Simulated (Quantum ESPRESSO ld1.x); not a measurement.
The einsteinium ion Es2+, configuration [Rn] 5f11.

All-electron calculation, scalar-relativistic Kohn-Sham, LDA (Slater exchange, Perdew-Wang correlation), spin-polarised, spherical densities, point nucleus; open shells are filled with parallel spins first. Program: ld1.x of Quantum ESPRESSO 7.5.

Energy parts (hartree):
| part | energy |
|---|---|
| total | -33813.956 |
| kinetic | 41295.824 |
| electron-nucleus | -86986.280 |
| Hartree | 12400.564 |
| exchange-correlation | -524.064 |

Orbitals (lengths in bohr, moments of r in powers of bohr; <r^-3> diverges for s and p1/2; r(max) is where P^2 peaks; r(90%) holds 90 % of the orbital's charge):
| orbital | occ. | eigenvalue (hartree) | r(max) | r(90%) | <1/r> | <r^-3> |
|---|---|---|---|---|---|---|
| 1s down | 1 | -5118.77 | 0.0070 | 0.0227 | 141.8 | - |
| 1s up | 1 | -5118.77 | 0.0070 | 0.0227 | 141.8 | - |
| 2s up | 1 | -985.451 | 0.043 | 0.0801 | 33.42 | - |
| 2s down | 1 | -985.450 | 0.043 | 0.0801 | 33.42 | - |
| 2p up | 3 | -794.185 | 0.037 | 0.0799 | 26.55 | 65370 |
| 2p down | 3 | -794.184 | 0.037 | 0.0799 | 26.55 | 65370 |
| 3s up | 1 | -254.858 | 0.123 | 0.194 | 12.20 | - |
| 3s down | 1 | -254.844 | 0.123 | 0.194 | 12.21 | - |
| 3p up | 3 | -202.733 | 0.127 | 0.207 | 10.31 | 16330 |
| 3p down | 3 | -202.718 | 0.127 | 0.207 | 10.31 | 16330 |
| 3d up | 5 | -162.907 | 0.104 | 0.195 | 9.472 | 1685 |
| 3d down | 5 | -162.895 | 0.104 | 0.195 | 9.473 | 1685 |
| 4s up | 1 | -67.9606 | 0.271 | 0.406 | 5.346 | - |
| 4s down | 1 | -67.9499 | 0.271 | 0.406 | 5.346 | - |
| 4p up | 3 | -51.0090 | 0.293 | 0.446 | 4.590 | 4464 |
| 4p down | 3 | -50.9991 | 0.293 | 0.446 | 4.590 | 4464 |
| 4d up | 5 | -35.8544 | 0.295 | 0.472 | 4.142 | 425.8 |
| 4d down | 5 | -35.8435 | 0.295 | 0.472 | 4.142 | 425.8 |
| 4f up | 7 | -20.4189 | 0.254 | 0.476 | 3.805 | 97.98 |
| 4f down | 7 | -20.4038 | 0.254 | 0.476 | 3.805 | 97.98 |
| 5s up | 1 | -15.9841 | 0.551 | 0.813 | 2.471 | - |
| 5s down | 1 | -15.9394 | 0.551 | 0.812 | 2.474 | - |
| 5p up | 3 | -10.5576 | 0.617 | 0.931 | 2.097 | 1148 |
| 5p down | 3 | -10.5026 | 0.617 | 0.930 | 2.100 | 1152 |
| 5d up | 5 | -5.39539 | 0.690 | 1.10 | 1.758 | 91.52 |
| 5d down | 5 | -5.33302 | 0.690 | 1.10 | 1.760 | 91.82 |
| 6s up | 1 | -2.71319 | 1.16 | 1.81 | 1.044 | - |
| 6s down | 1 | -2.65925 | 1.16 | 1.82 | 1.039 | - |
| 6p up | 3 | -1.46451 | 1.42 | 2.34 | 0.8000 | 171.4 |
| 6p down | 3 | -1.42632 | 1.42 | 2.36 | 0.7924 | 167.1 |
| 5f up | 7 | -0.73513 | 0.850 | 1.83 | 1.182 | 10.61 |
| 5f down | 4 | -0.67692 | 0.850 | 1.88 | 1.171 | 10.44 |
| 7s up | 0 | -0.58051 | 2.87 | 4.56 | 0.3928 | - |
| 7s down | 0 | -0.57219 | 2.89 | 4.60 | 0.3890 | - |
| 6d up | 0 | -0.49567 | 2.11 | 3.95 | 0.4831 | 5.669 |
| 6d down | 0 | -0.48100 | 2.15 | 4.03 | 0.4729 | 5.313 |

The highest occupied level is 5f down at -18.420 eV. Summed over all electrons, <r^2> = 53.30 bohr^2, which gives a Langevin (diamagnetic) susceptibility term of -42.2 x 10^-6 cm^3/mol.

The run behind this took 1 s of wall time on one thread (processor not recorded).
